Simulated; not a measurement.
A set of 12 reactions (ligand exchange), with CCSD(T)/CBS values in kJ/mol:

```
                                                                                                reaction      ΔE
                                                          `Cl[SiH2]C1BN1` + HCl → `Cl[SiH2]Cl` + `B1CN1`   -92.4
                                                   `C[SiH2]B(O)O` + `[SiH3]S` → `C[SiH2]S[SiH3]` + `OBO`  -103.6
                                             `[OH][Al]1[CH2][GaH]1` + HCl → `[Cl][Al]1[CH2][GaH]1` + H₂O   -32.5
                                         `[NH2][AlH][CH2][SiH3]` + `C=N` → `C=[N][AlH][NH2]` + `C[SiH3]`   -53.2
                                                     `C[SiH](Cl)CCl` + `OC=S` → `C[SiH](Cl)OC=S` + `CCl`   -96.6
                     `[SiH3][SiH2][SiH2][SiH2][GeH3]` + `SS` → `S[S][GeH3]` + `[SiH3][SiH2][SiH2][SiH3]`   -19.0
`F[Si](Cl)(O[SiH3])O[SiH3]` + `[NH2][In]([OH])[SH]` → `[NH2][In]([SH])[O][SiH3]` + `O[Si](F)(Cl)O[SiH3]`    -0.7
                          `[F][Sb]([SiH3])[SiH3]` + `OBN[SiH3]` → `OBN([SiH3])[SiH3]` + `[F][SbH][SiH3]`   -11.7
                                                        `COB(C)OC` + `O[SiH3]` → `COB(C)O[SiH3]` + CH₃OH    -0.6
                                            `OC[Te][GeH3]` + `N[SiH2]S` → `N[SiH2][S][GeH3]` + `OC[TeH]`    12.2
                                             `C=C[Si](C)(N)O` + `O[SiH3]` → `C[Si](N)(O)O[SiH3]` + `C=C`  -135.8
     `[CH3][AlH][SiH2]C` + `[SH][Ti]([Cl])([Cl])[Cl]` → `C[SiH2][S][Ti]([Cl])([Cl])[Cl]` + `[CH3][AlH2]`   -86.5
```

Isolated molecules relaxed with PBE0-D4/def2-TZVP; ΔE leaves out vibrations. CCSD(T)/CBS adds triple-zeta CCSD(T) − MP2 to the extrapolated MP2 energy (def2 sets, frozen cores). This one scheme is used for every species. DFT in def2-TZVPP. Elements past krypton have def2 core potentials. For Ga, Ge, In, Sb, Te, Ti outer-core shells are correlated without core-valence functions, which leaves a few kJ/mol of doubt a bond. Scalar relativity is left out up to krypton. Each species was taken in one conformer, which may not be the lowest.

Problem. Give the mean, mean absolute and largest difference (level minus CCSD(T)/CBS, kJ/mol) for: ωB97X-V, ωB97M-V, PBE, r2SCAN, PBE0, MP2/def2-TZVPP, SCS-MP2/def2-TZVPP, CCSD(T)/def2-TZVPP, HF/def2-QZVPP, MP2/def2-QZVPP, SCS-MP2/def2-QZVPP, HF/CBS(def2), MP2/CBS(def2), CCSD/CBS(def2). (Best estimate.)

Solution. The program gave:
| level | mean | mean absolute | largest |
| --- | --- | --- | --- |
| ωB97X-V | 0.6 | 2.4 | 6.8 |
| ωB97M-V | -0.3 | 1.6 | -3.2 |
| PBE | 7.3 | 7.9 | 26.1 |
| r2SCAN | 1.0 | 3.4 | 9.9 |
| PBE0 | 4.0 | 5.3 | 20.7 |
| MP2/def2-TZVPP | -2.8 | 3.7 | -12.3 |
| SCS-MP2/def2-TZVPP | -3.1 | 4.1 | -9.5 |
| CCSD(T)/def2-TZVPP | 0.4 | 2.5 | -6.0 |
| HF/def2-QZVPP | -8.6 | 10.7 | -21.9 |
| MP2/def2-QZVPP | -3.1 | 3.7 | -15.4 |
| SCS-MP2/def2-QZVPP | -3.6 | 4.1 | -8.3 |
| HF/CBS(def2) | -8.7 | 10.8 | -22.2 |
| MP2/CBS(def2) | -3.2 | 4.2 | -17.5 |
| CCSD/CBS(def2) | -0.6 | 1.5 | 4.2 |

The largest T1 diagnostic in the set is 0.026, for `[SH][Ti]([Cl])([Cl])[Cl]` (customary mark 0.02).

CCSD(T)/CBS is a level of theory with its own doubt, and the functionals carry their triple-zeta basis error, so these figures describe this set and don't rank the functionals.

Wall-clock times of runs on species here (2 to 17 atoms): PBE0-D4/def2-TZVPP single point (46 runs), 0.2 to 17 s each on 2 to 4 threads, plus one NVIDIA H100 GPU for 8 of the runs; wB97X-V/def2-TZVPP single point (46 runs), 0.5 to 33 s each on 2 to 4 threads, plus one NVIDIA H100 GPU for 8 of the runs; wB97M-V/def2-TZVPP single point (46 runs), 0.55 to 43 s each on 2 to 4 threads, plus one NVIDIA H100 GPU for 8 of the runs; CCSD(T)/def2-TZVPP single point (46 runs), 0.25 s to 10 min each on 2 to 4 threads, plus one NVIDIA H100 GPU for 10 of the runs; PBE0-D4/def2-TZVP relaxation (46 runs), 0.65 s to 4.3 min each on 2 to 4 threads, plus one NVIDIA H100 GPU for 9 of the runs; PBE0-D4/def2-TZVP vibrational analysis (31 runs), 0.8 s to 6.4 min each on 2 to 4 threads, plus one NVIDIA H100 GPU for one of the runs. They ran on various AMD EPYC, Arm Neoverse and Intel Xeon processors (where recorded). Some hosts and some GPUs were shared with other jobs. The program was a development build.
